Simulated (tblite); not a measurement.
Species: C8H14O.
SMILES with atom numbers: `[CH3:1][CH2:2][C@@H:3]1[CH2:4][CH:5]=[C:6]([CH2:7][OH:8])[CH2:9]1` (hydrogens: H10, H11, H12 on C1; H13, H14 on C2; H15 on C3; H16, H17 on C4; H18 on C5; H19, H20 on C7; H21 on O8; H22, H23 on C9)

Cartesian coordinates in Å at the GFN2-xTB level; atoms count from 1:
```
atom  x, y, z in Å
C1    -3.018   -0.629    0.193
C2    -2.096    0.318   -0.568
C3    -0.773    0.548    0.158
C4     0.128    1.584   -0.545
C5     1.513    1.047   -0.346
C6     1.504   -0.203    0.093
C7     2.675   -1.087    0.390
O8     3.922   -0.440    0.314
C9     0.100   -0.717    0.266
H10   -3.236   -0.233    1.183
H11   -2.555   -1.606    0.310
H12   -3.957   -0.756   -0.339
H13   -1.896   -0.089   -1.562
H14   -2.599    1.280   -0.698
H15   -0.990    0.907    1.169
H16   -0.100    1.640   -1.614
H17    0.009    2.587   -0.130
H18    2.384    1.633   -0.586
H19    2.538   -1.545    1.386
H20    2.720   -1.902   -0.341
H21    3.888    0.347    0.869
H22   -0.132   -1.425   -0.535
H23   -0.032   -1.234    1.217
```

Computed values, GFN2-xTB/tblite, gas phase, harmonic and unscaled. The method is semi-empirical: single wavenumbers can be off by several per cent or more. One conformer, not necessarily the lowest.

Harmonic wavenumbers (cm⁻¹): 45.6, 82.3, 100.0, 154.8, 212.9, 220.9, 237.9, 336.9, 379.0, 401.9, 422.4, 461.9, 593.5, 669.0, 792.3, 819.8, 871.1, 906.9, 915.9, 942.1, 977.2, 1004.6, 1026.7, 1059.1, 1081.5, 1090.1, 1118.2, 1120.1, 1151.4, 1159.2, 1186.1, 1207.0, 1230.4, 1259.8, 1270.9, 1288.2, 1303.2, 1309.5, 1329.3, 1353.7, 1359.2, 1415.8, 1460.3, 1476.0, 1479.8, 1496.7, 1505.9, 1508.2, 1731.1, 2822.0, 2928.8, 2936.3, 2938.8, 2944.1, 2963.2, 2976.0, 2981.0, 2983.1, 3031.8, 3035.1, 3043.6, 3113.8, 3547.1.

A = 4000, B = 805.7, C = 696.9 MHz; mass 126.104 u (most abundant isotopes); point group C1, symmetry number 1.

Q: Zero-point energy?

A: Half the sum of the wavenumbers: 44386 cm⁻¹ = 126.90 kcal/mol.

Q: Give the ideal-gas entropy at 298.15 K and 1 bar in the rigid-rotor, harmonic-oscillator model (classical rotation).

A: Translation 40.44, rotation 29.35, vibration 28.44: S = 98.2 cal/(mol K).

Q: And Cp and H(298.15 K) − H(0)?

A: Cp = 39.05 cal/(mol K), of which vibrations give 31.10 (their classical limit is 63 R = 125.2); H(298.15 K) − H(0) = 6.90 kcal/mol without the zero-point energy, 4.53 from vibrations.

Q: What must be added to the electronic energy to get the Gibbs energy at 298.15 K and 1 bar?

A: ZPE + [H(298.15 K) − H(0)] − T·S = 126.90 + 6.90 − 29.29 = 104.51 kcal/mol.

Q: Blend soft modes into free rotors: weight 1/[1 + (100 cm⁻¹/ν̃)⁴] for the oscillator and the rest for a rotor with moment μB/(μ + B), μ = h/(8π²ν), B = 10⁻⁴⁴ kg m². What vibrational entropy results?

A: 26.29 cal/(mol K) in place of 28.44, which changes −T·S at 298.15 K by +0.64 kcal/mol.

Hindered rotation and anharmonicity are outside this model. Other conformers, if any are populated, would add a mixing term that is left out. The structure is chiral; the term R ln 2 for an equal mix with its mirror image is left out.

Time and hardware: the GFN2-xTB harmonic vibrations run behind this (23 atoms in its input) took 3.4 s of wall time on one thread of Intel Xeon at 2.5 GHz. The host was shared, so the time is rough.
